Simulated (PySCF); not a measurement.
# Simulated characterisation data

All values are calculated (PySCF): σ from GIAO-PBE0/pcSseg-1, coordinates at the GFN2-xTB level. No solvent, equivalent nuclei averaged, non-relativistic Hamiltonian, one computed conformer.

δ = σ(ref) − σ, references computed at the same level: $^{1}$H (σ = 31.72 ppm), $^{13}$C (σ = 186.93 ppm) vs TMS. Splittings of carbon signals by F and P are missing where no couplings were computed. Where no couplings were computed, multiplicities follow the n + 1 count of equivalent neighbours, and m marks all less simple cases (inequivalent or close neighbours, rings, F or P nearby). Shifts are as computed. Against solution values, carbons near 30 ppm lie about +3 ppm off and those near 130 ppm about +5 ppm; carbons on Cl a further +6 ppm. Of 1211 compounds with measured shifts, 218 miss one by over three times the rms of a fit or turn the order of signals round; such compounds aren't used in these exercises. Carbons bonded to Cl come out too deshielded.

Compound 1 (C7H9ClO2). $^{1}$H NMR (500 MHz, computed): δ 7.68 (m, 1H), 6.05 (m, 1H), 6.02 (m, 1H), 3.75 (s, 3H), 2.35 (s, 3H). $^{13}$C{$^{1}$H} NMR (computed): δ 176.0 (C), 151.1 (C), 150.1 (C), 142.2 (CH), 131.1 (CH2), 61.4 (CH3), 14.2 (CH3). Structure: `C=C/C(C)=C(\OC)C(=O)Cl`.

Compound 2 (C6H7N3). $^{1}$H NMR (500 MHz, computed): δ 4.17 (s, 3H), 3.01 (s, 1H), 2.55 (s, 3H). $^{13}$C{$^{1}$H} NMR (computed): δ 155.3 (C), 133.9 (C), 92.9 (CH), 79.1 (C), 41.4 (CH3), 13.1 (CH3). Structure: `C#Cc1nn(C)nc1C`.

Compound 3 (C6H7N3). $^{1}$H NMR (500 MHz, computed): δ 3.89 (s, 3H), 2.49 (s, 1H), 2.48 (s, 3H). $^{13}$C{$^{1}$H} NMR (computed): δ 155.8 (C), 149.0 (C), 85.5 (CH), 81.0 (C), 36.0 (CH3), 13.9 (CH3). Structure: SMILES C(#C)c1nc(C)n(C)n1.

Compound 4 (C5H4F3NO2). $^{1}$H NMR (500 MHz, computed): δ 4.90 (s, 1H), 2.67 (s, 3H). $^{13}$C{$^{1}$H} NMR (computed): δ 202.3, 130.3, 116.5, 73.1, 27.8. Structure: `CC(=O)[C@H](C#N)OC(F)(F)F`.

Timing: 4 timed runs behind this (PBE0/pcSseg-1 NMR shielding; inputs of 15 to 19 atoms) took 36 s to 2.3 min of wall time each, on one thread (processor not recorded).
